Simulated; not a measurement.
AlCl, SMILES `[Al][Cl]` (charge 0, multiplicity 1).

Cartesian coordinates (Å):
```xyz
2

Al     1.0801     0.0000     0.0000
Cl    -1.0801     0.0000     0.0000
```
Charge 0, spin multiplicity 1.

### Question
Give the natural occupations of the active orbitals, the CASSCF energy and the corrected energy for frozen-core fic-MRCISD+Q@CASSCF(2e,2o)/cc-pVTZ // B3LYP-D3(BJ)/def2-TZVP.

### Answer

```json
{
  "natural_occupations": "1.92, 0.08",
  "CASSCF energy": "-701.5274 Ha",
  "corrected_energy": "-701.7830 Ha",
  "weight_of_the_reference": "0.908"
}
```
